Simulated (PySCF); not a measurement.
A series of related molecules.

All values: wB97X-D/def2-SVPD (PySCF) at GFN2-xTB geometries, gas phase, one conformer each. Core orbitals are frozen in the response; Δα² is half the sum of the squared differences of the principal polarisabilities.

Task: Rank by HOMO–LUMO gap, lowest first.
A. `C[P@](=O)(O)C(F)(F)F`
B. `C([P@](C)(=O)O)C`
C. `CC#C[P@@](C)(=O)O`
D. `CP(C)(=O)O`
E. `C[P@@](=O)(O)CC(F)(F)F`

Result: C (11.52 eV), B (11.66 eV), D (11.85 eV), E (12.13 eV), A (12.45 eV).

Task: Rank by polarisability anisotropy Δα, lowest first.
A. `[CH3:1][CH2:2][P@:3]([CH3:4])(=[O:5])[OH:6]` with C1–C2–P3–C4 -55°, C2–P3–O6–H 120°
B. `[CH:1]#[C:2][CH2:3][P@@:4]([CH3:5])(=[O:6])[OH:7]` with C2–C3–P4–C5 53°, C3–P4–O7–H -120°
C. `[CH3:1][C:2]#[C:3][P@@:4]([CH3:5])(=[O:6])[OH:7]` with C3–P4–O7–H -112°
D. `[CH3:1][P@@:2](=[O:3])([OH:4])[CH2:5][C:6]([F:7])([F:8])[F:9]` with C1–P2–O4–H -147°, C1–P2–C5–C6 173°
E. `[CH3:1][P@:2](=[O:3])([OH:4])[C:5]([F:6])([F:7])[F:8]` with C1–P2–O4–H 145°

Result: E (0.82 Å³), A (1.42 Å³), D (1.71 Å³), B (3.74 Å³), C (5.88 Å³).

All values together:

| SMILES | formula | μ (D) | HOMO (eV) | LUMO (eV) | α (Å³) | Δα (Å³) | electrons | α per electron (Å³) |
| --- | --- | --- | --- | --- | --- | --- | --- | --- |
| CC[P@](C)(=O)O | C3H9O2P | 3.15 | -9.67 | 1.99 | 9.77 | 1.42 | 58 | 0.169 |
| CC#C[P@@](C)(=O)O | C4H7O2P | 3.71 | -9.84 | 1.69 | 11.48 | 5.88 | 62 | 0.185 |
| C[P@](=O)(O)C(F)(F)F | C2H4F3O2P | 3.10 | -10.71 | 1.74 | 8.34 | 0.82 | 74 | 0.113 |
| CP(C)(=O)O | C2H7O2P | 2.99 | -9.86 | 2.00 | 8.11 | 0.94 | 50 | 0.162 |
| C#CC[P@@](C)(=O)O | C4H7O2P | 2.49 | -9.56 | 1.93 | 10.98 | 3.74 | 62 | 0.177 |
| C[P@@](=O)(O)CC(F)(F)F | C3H6F3O2P | 4.26 | -10.31 | 1.83 | 9.96 | 1.71 | 82 | 0.121 |

Conformers: `[CH3:1][CH2:2][P@:3]([CH3:4])(=[O:5])[OH:6]` with C1–C2–P3–C4 -55°, C2–P3–O6–H 120°; `[CH3:1][C:2]#[C:3][P@@:4]([CH3:5])(=[O:6])[OH:7]` with C3–P4–O7–H -112°; `[CH3:1][P@:2](=[O:3])([OH:4])[C:5]([F:6])([F:7])[F:8]` with C1–P2–O4–H 145°; `[CH3:1][P:2]([CH3:3])(=[O:4])[OH:5]` with C1–P2–O5–H -126°; `[CH:1]#[C:2][CH2:3][P@@:4]([CH3:5])(=[O:6])[OH:7]` with C2–C3–P4–C5 53°, C3–P4–O7–H -120°; `[CH3:1][P@@:2](=[O:3])([OH:4])[CH2:5][C:6]([F:7])([F:8])[F:9]` with C1–P2–O4–H -147°, C1–P2–C5–C6 173°.

Task: How closely does the mean polarisability follow the number of electrons in this set?

Result: The correlation coefficient is 0.08; α per electron runs from 0.113 to 0.185 Å³.

Time and hardware: 6 timed runs behind this (TDDFT wB97X-D/def2-SVPD; inputs of 12 to 15 atoms) took 34 s to 2.6 min of wall time each (median 35 s), on one thread of Arm Neoverse V2 (where recorded). Some hosts were shared with other jobs.
